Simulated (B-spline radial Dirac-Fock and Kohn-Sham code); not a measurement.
**Photoemission from At⁺ at Al Kα (taken as 1486.9 eV), detector at θ = 60°, φ = 180°**

System: astatine as At⁺ in the configuration 1s2 2s2 2p6 3s2 3p6 3d10 4s2 4p6 4d10 4f14 5s2 5p6 5d10 6s2 6p4. Level of theory: Dirac-Hartree-Slater photoionisation with a Latter tail; cross sections with all multipoles, angular parameters from the dipole term and its interference with E2; an atomic code on a B-spline grid. Thresholds are orbital energies of the model. For linearly polarised light dσ/dΩ = σ/(4π) [1 + β P₂(cos θ) + (δ + γ cos²θ) sin θ cos φ], with θ from the polarisation vector and φ the angle between the beam and the projection of the electron momentum on the plane normal to the polarisation. The dipole factor is 1 + βP₂ and the non-dipole term is the rest of the bracket. Open shells are filled statistically over j.

The run's input, task.json:

```json
{"items": [{
  "Z": 85,
  "q": 1,
  "cfg": [[1, 0, 2], [2, 0, 2], [2, 1, 6], [3, 0, 2], [3, 1, 6], [3, 2, 10], [4, 0, 2], [4, 1, 6], [4, 2, 10], [4, 3, 14], [5, 0, 2], [5, 1, 6], [5, 2, 10], [6, 0, 2], [6, 1, 4]],
  "A": 210,
  "rrms": 5.5391,
  "do": "xps",
  "hv": [56.5, 60, 62.3, 73.0, 108.0, 130.0, 132.0, 150, 161.0, 197.0, 200, 252.0, 296.0, 333.0, 352.0, 387.0, 400, 643.0, 800, 992.0, 1000, 1280.0, 1486.9, 1990.0, 2710.0, 3250.0, 6260.0, 10300.0, 13600.0, 15000]
}]}
```

Launch: `python xray2_run.py task.json out`

```tsv
subshell	threshold (eV)	σ (kb)	β	γ	δ	dipole factor	non-dipole term	dσ/dΩ (kb/sr)
4s	1031.1	26.9	1.72	0.82	0.002	0.785	-0.180	1.29
4p1/2	900.4	27.8	1.13	0.58	0.058	0.859	-0.174	1.51
4p3/2	751.0	92.2	1.18	0.38	0.032	0.853	-0.109	5.45
4d3/2	536.3	132	0.93	0.07	0.011	0.883	-0.024	9.00
4d5/2	508.2	195	1.11	0.03	0.009	0.861	-0.015	13.1
4f5/2	226.9	176	1.00	0.13	0.070	0.875	-0.088	11.0
4f7/2	220.1	224	1.01	0.14	0.070	0.874	-0.091	14.0
5s	205.6	8.26	1.80	0.55	0.000	0.775	-0.118	0.432
5p1/2	158.1	7.95	1.53	0.43	-0.002	0.808	-0.093	0.453
5p3/2	127.0	21.6	1.46	0.25	0.000	0.817	-0.053	1.32
5d3/2	58.28	20.4	1.20	0.00	0.001	0.851	0.000	1.38
5d5/2	54.05	29.2	1.32	-0.03	0.003	0.835	+0.003	1.95
6s	31.60	1.42	1.81	0.50	-0.001	0.774	-0.108	0.0754
6p1/2	20.18	0.707	1.58	0.39	-0.005	0.803	-0.081	0.0406
6p3/2	16.42	1.70	1.50	0.22	-0.003	0.813	-0.046	0.104
```

Values without a named source are computed, but for edge energies of neutral atoms, which are taken from tables.
